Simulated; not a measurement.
An input meant for GeHCl3⁻ (charge -1, doublet; atoms displaced at random, 0.03 Å in each coordinate).

```yaml
crystal:
  periodic: [false, false, false]
  atoms:
    - {symbol: Ge, position_ang: [-0.042239, 0.036095, 0.138274]}
    - {symbol: H, position_ang: [-0.030471, -0.028828, 1.626025]}
    - {symbol: Cl, position_ang: [2.017255, -0.013726, -0.619039]}
    - {symbol: Cl, position_ang: [-0.979670, 1.762518, -0.519237]}
    - {symbol: Cl, position_ang: [-0.997108, -1.696387, -0.629523]}
basis:
  gaussian: {orbitals: aug-cc-pVDZ}
total_charge: -1
magnetization: {spin_polarized: true, initial_magnetization: 1}
hamiltonian: {xc: {name: B3LYP-D3}}
scf: {lower_state_search: full}
```

```sh
$ dft run in.yaml --threads 4 --pin off --events-out ev --progress --plain --max-ram 3916MiB
```

Shortened log:

```
Error: YAML parse error: error: line 13 column 19: hamiltonian.xc: no functional is named "B3LYP-D3"; the names, which are not case-sensitive, are SVWN5, SPW92, PBE, PBE0, PBEsol, revPBE, revPBE0, RPBE, rPW86-PBE, HSE06, wPBEh, LC-wPBE, HISS, HF, BLYP, B3LYP, B3LYP5, BHLYP, CAM-B3LYP, r2SCAN, r2SCANh, r2SCAN0, r2SCAN50, B97, wB97, wB97X, wB97X-V, B97M-V, wB97M-V, B2PLYP, B2GP-PLYP, PBE0-DH, PBE-QIDH
11 | total_charge: -1
12 | magnetization: {spin_polarized: true, initial_magnetization: 1}
13 | hamiltonian: {xc: {name: B3LYP-D3}}
14 | scf: {lower_state_search: full}
```

Question: What is wrong with this run?

Answer: The method's name isn't one that the program takes here. The input was rejected before any iteration.

Time and hardware: the run behind this (5 atoms in its input) lasted 0.06 s of wall time on 4 threads of Intel Xeon at 2.5 GHz. The host was shared, so the time is rough. The program was a development build.
